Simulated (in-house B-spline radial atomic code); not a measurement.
Settings and results of a run for the plutonium ion Pu⁵⁺. Computed with a B-spline radial code for spherical atoms: Dirac-Hartree-Fock, average of configuration, Fermi nucleus of rms radius 5.8948 fm.

Command:
```bash
python run_scf.py task.json out
```
Settings (nuclear radius in fm, mass in u):
```
Z                94
configuration    [Rn] 5f3
hamiltonian      dirac
method           hf
spin_polarised   False
nucleus          fermi
rms_radius       5.8948
atomic_mass      244.0642
speed_of_light   137.035999084
```

Output (hartree, bohr):
```
 radial grid: 70 intervals, B-splines of order 8, outer radius 33.6842 bohr

 iter        energy (Eh)    residual
    1      -29639.472808    1.92e+00
    2      -29649.705243    2.86e-01
    3      -29651.478619    8.72e-02
    4      -29651.643872    3.24e-02
    5      -29651.663314    1.09e-02
    6      -29651.665647    2.23e-03
    7      -29651.665781    3.66e-04
    8      -29651.665783    6.45e-05
    9      -29651.665783    1.94e-06
   10      -29651.665783    2.11e-07

 total energy                    -29651.66578
 kinetic                           36663.8134
 electron-nucleus                 -76665.3230
 electron-electron                 10349.8438

 first-order corrections (not in the total)
   Gaunt                            45.4791
   retardation                      -4.7850
   frequency dependence             -1.1166
   self-energy                      37.2182
   Uehling                          -9.5856
   Wichmann-Kroll                    0.5232
   recoil                            0.0375

 orbital      occ     eigenvalue          <r>       <r^2>       <1/r>     <1/r^2>       r_max    small
 1s1/2      2.000     -4510.9516    0.0132266 0.000246465     127.249     44954.4    0.007818  1.34e-01
 2s1/2      2.000      -858.3466    0.0546772  0.00361523     32.3374     7278.67     0.04697  3.17e-02
 2p1/2      2.000      -827.4476    0.0441955  0.00248435     32.2685     2342.47     0.03337  3.18e-02
 2p3/2      4.000      -670.6883    0.0546623  0.00364377     23.3519     749.647     0.04252  2.67e-02
 3s1/2      2.000      -223.0786     0.142359   0.0233622      11.751     1726.89      0.1326  1.09e-02
 3p1/2      2.000      -209.0291     0.133694   0.0209787     11.6493     577.206      0.1227  1.09e-02
 3p3/2      4.000      -172.3440     0.152419   0.0270382     9.29852     188.191      0.1408  9.39e-03
 3d3/2      4.000      -150.3055      0.13147   0.0202925      9.1812     106.354      0.1082  9.24e-03
 3d5/2      6.000      -143.0073     0.136975   0.0219003     8.71619     93.5589       0.113  8.87e-03
 4s1/2      2.000       -60.9518     0.308866    0.107789     5.02782     471.108       0.295  3.98e-03
 4p1/2      2.000       -54.5315     0.307006    0.107355     4.91726     156.234      0.2909  3.88e-03
 4p3/2      4.000       -44.7407     0.342574    0.133343     4.13569     52.3064       0.325  3.34e-03
 4d3/2      4.000       -34.5087     0.338708    0.132171      3.9508      28.417      0.3129  3.12e-03
 4d5/2      6.000       -32.7083     0.349439    0.140438     3.78829     25.0543      0.3228  2.98e-03
 5s1/2      2.000       -15.9415     0.642646    0.461128     2.22308     119.679      0.6111  1.27e-03
 5p1/2      2.000       -13.3097     0.666668    0.498478     2.11486     38.0843      0.6274  1.18e-03
 5p3/2      4.000       -10.9318     0.740683    0.614867     1.83218     13.0222      0.6958  9.99e-04
 4f5/2      6.000       -19.2170     0.337229    0.132739     3.51684     14.9668       0.274  2.62e-03
 4f7/2      8.000       -18.7454     0.342476    0.136745       3.456     14.3984      0.2783  2.56e-03
 5d3/2      4.000        -6.9279     0.821996    0.765701     1.61541     6.26917      0.7473  8.06e-04
 5d5/2      6.000        -6.5612     0.848259    0.814998     1.55432     5.52167      0.7703  7.62e-04
 6s1/2      2.000        -4.2510      1.37843     2.11362    0.967513     26.0665       1.282  3.33e-04
 6p1/2      2.000        -3.3399      1.49292     2.48578    0.886268     7.77575       1.375  2.87e-04
 6p3/2      4.000        -2.8549      1.66903     3.10111    0.773638     2.64857       1.537  2.31e-04
 5f5/2      1.286        -2.4689      1.15494     1.56317     1.11938     2.14324      0.9443  4.22e-04
 5f7/2      1.714        -2.4245      1.17511     1.61829     1.09847     2.05012      0.9594  4.08e-04

 Slater integrals (Eh)
   F0(6p1/2,6p1/2)               0.601722
   F0(6p1/2,6p3/2)               0.566253
   G2(6p1/2,6p3/2)               0.295581
   F0(6p1/2,5f5/2)               0.663542
   G2(6p1/2,5f5/2)               0.218976
   F0(6p1/2,5f7/2)               0.659952
   G4(6p1/2,5f7/2)               0.165434
   F0(6p3/2,6p3/2)               0.538347
   F2(6p3/2,6p3/2)               0.297482
   F0(6p3/2,5f5/2)               0.612153
   F2(6p3/2,5f5/2)               0.270230
   G2(6p3/2,5f5/2)               0.161793
   G4(6p3/2,5f5/2)               0.123646
   F0(6p3/2,5f7/2)               0.609413
   F2(6p3/2,5f7/2)               0.272282
   G2(6p3/2,5f7/2)               0.167259
   G4(6p3/2,5f7/2)               0.127134
   F0(5f5/2,5f5/2)               0.783021
   F2(5f5/2,5f5/2)               0.398943
   F4(5f5/2,5f5/2)               0.263019
   F0(5f5/2,5f7/2)               0.776236
   F2(5f5/2,5f7/2)               0.395464
   F4(5f5/2,5f7/2)               0.260669
   G2(5f5/2,5f7/2)               0.394989
   (list cut)
```


For the Dirac Hamiltonian the kinetic term is c α·p + (β - 1)c².

Cost: a run of the calculation behind this took 1.5 s (wall time) on one thread (processor not recorded).
